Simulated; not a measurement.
The gradient vanishes at this geometry of Se2H2 (point group C2h).

```xyz
4

Se     0.2657     0.0000    -1.1711
Se    -0.2657     0.0000     1.1711
H     -1.1749     0.0000    -1.5174
H      1.1749     0.0000     1.5174
```
Charge 0, spin multiplicity 1.

Task: Minimum or saddle, according to PBE-D3(BJ)/def2-TZVP, restricted?

Result: First-order saddle, 306i cm⁻¹. Vibrational wavenumbers (cm⁻¹): 306i, 276, 594, 800, 2352, 2360. The lowest imaginary mode moves mainly H4, H3. Stepping along it and relaxing lowers the energy by 21.58 kJ/mol: the network is kept, and the end is a twisted (dihedral 90°) chain H–Se–Se–H, SMILES [SeH][SeH] (that point against this one: Se–Se 2.35 against 2.40 Å; H–Se–Se–H torsions 90° against 180°), and the point group is then C2 (minimum). The finite-difference Hessian keeps the D3 coordination weights fixed.
